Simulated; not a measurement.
Minus the highest occupied eigenvalue as an estimate of the ionisation energy, Pa to Pa19+. The LB94 potential has the -1/r tail that LDA and GGA lack but no energy functional. Method: scalar-relativistic Kohn-Sham, LB94 model potential, spin-polarised, spherical densities, finite nucleus; open shells are filled with parallel spins first (spin-orbit coupling, left out, can overturn this in heavy ions); Fermi nuclear charge, rms radius 5.6995 fm; computed with a radial shooting solver on a logarithmic mesh with Libxc functionals.

species	configuration	HOMO	-e(HOMO) (eV)	<r> (bohr)	IE, NIST (eV)	kind
Pa	[Rn] 5f2 6d1 7s2	6d up	6.020	3.06	5.9	semi-emp.
Pa+	[Rn] 5f2 7s2	7s down	13.315	3.62	11.9	semi-emp.
Pa2+	[Rn] 5f2 6d1	6d up	19.633	2.71	18.6	semi-emp.
Pa3+	[Rn] 5f2	5f up	31.809	1.45	30.9	semi-emp.
Pa4+	[Rn] 5f1	5f up	45.963	1.36	44.3	theory
Pa5+	[Rn]	6p	77.385	1.71	72	theory
Pa6+	[Hg] 6p5	6p down	90.618	1.67	85	theory
Pa7+	[Hg] 6p4	6p down	104.42	1.63	99	theory
Pa8+	[Hg] 6p3	6p up	118.90	1.61	111	theory
Pa9+	[Hg] 6p2	6p up	133.31	1.58	137	theory
Pa10+	[Hg] 6p1	6p up	148.22	1.55	153	theory
Pa11+	[Hg]	6s	195.75	1.34	187	theory
Pa12+	[Xe] 4f14 5d10 6s1	6s up	213.38	1.32	203	theory
Pa13+	[Xe] 4f14 5d10	5d	296.94	0.872	292	theory
Pa14+	[Xe] 4f14 5d9	5d down	322.37	0.861	316	theory
Pa15+	[Xe] 4f14 5d8	5d down	348.33	0.849	342	theory
Pa16+	[Xe] 4f14 5d7	5d down	374.82	0.838	369	theory
Pa17+	[Xe] 4f14 5d6	5d down	401.87	0.828	395	theory
Pa18+	[Xe] 4f14 5d5	5d up	431.54	0.822	423	theory
Pa19+	[Xe] 4f14 5d4	5d up	459.36	0.812	460	theory

Reference values: NIST Atomic Spectra Database (exp. = measured, semi-emp. = semi-empirical, theory = theoretical value adopted there). Open shells are spherical and high-spin; term and fine-structure splittings are not resolved. Spin-orbit splitting is averaged out at the scalar-relativistic level.

Timing: 20 timed runs behind this took 0.27 to 3.7 s of wall time each (median 0.31 s), on one thread (processor not recorded).
